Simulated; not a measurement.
Reaction (formal exchange of groups at the Se–C bond): `B[Se]C(C)O` + `C=C(C)F` → `B[Se]C` + `C=C(F)C(C)O`

Computed with an electronic-structure code on PBE0-D4/def2-TZVP structures; ΔE is electronic, products minus reactants. CCSD(T)/CBS adds triple-zeta CCSD(T) − MP2 to the extrapolated MP2 energy (def2 sets, frozen cores). DFT in def2-TZVPP. B3LYP here is the variant with VWN-RPA as its local correlation; programs differ in this. For Se outer-core shells are correlated without core-valence functions, which leaves a few kJ/mol of doubt a bond. Scalar relativity is left out up to krypton. Each species was taken in one conformer, which may not be the lowest.

| level | ΔE (kJ/mol) | difference from CCSD(T)/CBS |
| --- | --- | --- |
| PBE-D4 | 16.6 | 5.6 |
| PBE0-D4 | 12.5 | 1.5 |
| B3LYP-D4 | 13.5 | 2.5 |
| ωB97X-V | 7.6 | -3.4 |
| ωB97M-V | 8.4 | -2.6 |
| B2PLYP | 11.6 | 0.6 |
| PBE | 16.4 | 5.4 |
| PBE0 | 12.2 | 1.2 |
| HF/def2-TZVPP | 4.0 | -7.0 |
| SCS-MP2/def2-TZVPP | 9.6 | -1.4 |
| CCSD/def2-TZVPP | 6.9 | -4.1 |
| CCSD(T)/def2-TZVPP | 8.2 | -2.8 |
| HF/def2-QZVPP | 4.2 | -6.8 |
| MP2/def2-QZVPP | 12.9 | 1.9 |
| MP2/CBS(def2) | 14.0 | 3.0 |
| CCSD/CBS(def2) | 9.7 | -1.3 |
| CCSD(T)/CBS | 11.0 | 0 |

Largest T1 diagnostic among the species: 0.013.

From PBE to PBE0 (25 % exact exchange), in def2-TZVPP and without D4, ΔE moves by −4.1 kJ/mol. In def2-TZVPP, CCSD(T) changes the Hartree–Fock value by +4.2 kJ/mol (the triples alone add +1.3 kJ/mol) and MP2 changes it by +7.3 kJ/mol.

CCSD(T)/CBS has its own doubt, a few kJ/mol and more with outer-core shells, so smaller differences from it don't rank the levels.

Wall times of runs on species here (8 to 13 atoms): PBE-D4/def2-TZVPP single point (4 runs), 1.3 to 3.3 s each on 2 to 4 threads; B97M-V/def2-TZVPP single point (2 runs), 4.1 to 9 s each on 2 to 4 threads; MP2/def2-QZVPP single point (3 runs), 9.5 to 39 s each on 4 threads; CCSD(T)/def2-TZVPP single point (4 runs), 6 s to 7.7 min each on 2 to 4 threads, plus one NVIDIA H100 GPU for one of the runs. The processor was Arm Neoverse V1 (where recorded). Some hosts and some GPUs were shared, and the program was a development build.
